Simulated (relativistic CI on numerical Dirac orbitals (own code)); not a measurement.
**Line list: Electric-dipole lines, Md⁶⁵⁺**

These numbers are calculated, not measured: Dirac-Coulomb-Breit CI, KLI orbitals optimised for each configuration, a model potential for QED, unscaled Slater integrals (own radial code, finite nucleus).

CI space (outside the closed core [Ar] 3d10): 4s2 4p6, 4s2 4p5 4d, 4s2 4p5 4f, 4s 4p6 4d, 4s 4p6 4f, 4s2 4p5 5s, 4p6 4d 4f, 4p6 4d2, 4p5 4d3, 4p5 4d2 4f, 4p5 4d2 5s, 4p6 4f2, 4p5 4d 4f2, 4p5 4f3, 4p5 4f2 5s. Double excitations out of closed p, d and f shells are left out; levels of such configurations are missing from the list, as are those of other unlisted configurations, and high levels can miss mixing partners.

```tsv
λ vac (Å)	Lower	Upper	A (s⁻¹)	E lower (10³ cm⁻¹)	E upper (10³ cm⁻¹)
7.9906	4s2 4p6 1S_0 [1]	4s2 4p5 5s 1P°_1 [35]	2.83e+13	0.0	12514.7
15.616	4s2 4p6 1S_0 [1]	4s2 4p5 4d 3D°_1 [19]	1.82e+13	0.0	6403.7
17.178	4s2 4p5 4d 1D°_2 [7]	4s 4p6 4d 1D_2 [25]	6.86e+12	2876.0	8697.6
17.344	4s2 4p5 4d 3F°_3 [4]	4s 4p6 4d 3D_2 [23]	1.17e+13	2094.6	7860.3
17.346	4s2 4p5 4f 1F_3 [15]	4s 4p6 4f 1F°_3 [33]	6.09e+12	5600.7	11365.6
17.374	4s2 4p5 4f 3G_5 [14]	4s 4p6 4f 3F°_4 [32]	1.08e+13	5560.9	11316.5
17.376	4s2 4p5 4d 3D°_3 [8]	4s 4p6 4d 1D_2 [25]	5.25e+12	2942.6	8697.6
17.382	4s2 4p5 4f 3G_4 [11]	4s 4p6 4f 3F°_3 [31]	1.10e+13	5343.8	11097.0
17.397	4s2 4p5 4d 3F°_4 [6]	4s 4p6 4d 3D_3 [24]	1.04e+13	2843.4	8591.4
17.403	4s2 4p5 4d 3D°_2 [5]	4s 4p6 4d 3D_2 [23]	4.44e+12	2114.3	7860.3
17.416	4s2 4p5 4d 3P°_1 [3]	4s 4p6 4d 3D_1 [22]	7.59e+12	2076.0	7817.8
17.463	4s2 4p5 4f 3D_2 [12]	4s 4p6 4f 3F°_2 [30]	5.75e+12	5346.9	11073.4
17.488	4s2 4p5 4f 3F_4 [16]	4s 4p6 4f 1F°_3 [33]	4.53e+12	5647.3	11365.6
17.509	4s2 4p5 4f 1D_2 [17]	4s 4p6 4f 1F°_3 [33]	5.41e+12	5654.2	11365.6
17.513	4s2 4p5 4f 3F_3 [13]	4s 4p6 4f 3F°_3 [31]	4.41e+12	5386.9	11097.0
17.533	4s2 4p5 4d 3D°_2 [5]	4s 4p6 4d 3D_1 [22]	7.04e+12	2114.3	7817.8
17.639	4s2 4p5 4f 3F_4 [16]	4s 4p6 4f 3F°_4 [32]	4.63e+12	5647.3	11316.5
17.703	4s2 4p5 4d 3D°_3 [8]	4s 4p6 4d 3D_3 [24]	4.62e+12	2942.6	8591.4
18.079	4s2 4p5 4d 1P°_1 [9]	4s 4p6 4d 1D_2 [25]	4.53e+12	3166.3	8697.6
28.734	4p6 4d2 3F_2 [36]	4p6 4d 4f 3G°_3 [79]	5.74e+12	15690.9	19171.1
29.956	4p6 4d2 1G_4 [40]	4p6 4d 4f 1H°_5 [116]	3.46e+12	16541.0	19879.3
30.556	4s2 4p5 4d 3D°_2 [5]	4s2 4p5 4f 3F_3 [13]	1.12e+12	2114.3	5386.9
30.777	4s2 4p5 4d 3F°_3 [4]	4s2 4p5 4f 3G_4 [11]	1.35e+12	2094.6	5343.8
31.583	4s2 4p6 1S_0 [1]	4s2 4p5 4d 1P°_1 [9]	3.48e+12	0.0	3166.3
31.731	4p6 4d2 1G_4 [40]	4p5 4d3 1F°_3 [114]	3.03e+12	16541.0	19692.5
32.038	4p6 4d2 3F_4 [44]	4p5 4d3 3F°_4 [135]	3.57e+12	17288.1	20409.4
34.104	4p6 4d2 3F_4 [44]	4p5 4d3 3G°_5 [132]	1.86e+12	17288.1	20220.3
36.702	4s2 4p5 4d 1D°_2 [7]	4s2 4p5 4f 1F_3 [15]	7.10e+11	2876.0	5600.7
36.798	4s2 4p5 4d 3F°_4 [6]	4s2 4p5 4f 3G_5 [14]	8.54e+11	2843.4	5560.9
36.973	4s2 4p5 4d 3D°_3 [8]	4s2 4p5 4f 3F_4 [16]	7.75e+11	2942.6	5647.3
```

Terms are leading LS components. Brackets give the number of a level in order of energy, since labels repeat. The list gives strong lines, with weight on those to low levels, without lines whose two gauges differ by over a factor of 2.5, among the lowest 200 of 1757 levels, so that lines to higher ones, which can be the strongest, are missing. Levels whose partners in the same complex of configurations lie outside the list can be far off, and so can their lines. Rates are taken at the computed energies, electric ones in the length gauge.

At this charge energies of transitions that change n are usually good to better than 1 %, and those within a shell (Δn = 0) to a few per cent.

**Question.** From the table, what is the radiative lifetime of 4s 4p6 4d 1D_2?

**Answer.** The listed rates from this level add up to about 1.66e+13 s⁻¹, 97 % of its decay; with all channels τ = 5.86e-14 s.

LS names give the leading component of a level, which can be under half, so a name can repeat, a term be missing and a line seem to break the LS rules.

Run time: the calculation behind this took 0.9 s (wall time) on one thread of Intel Xeon 6975P-C (Granite Rapids). The host was shared with other jobs, which can slow a run.
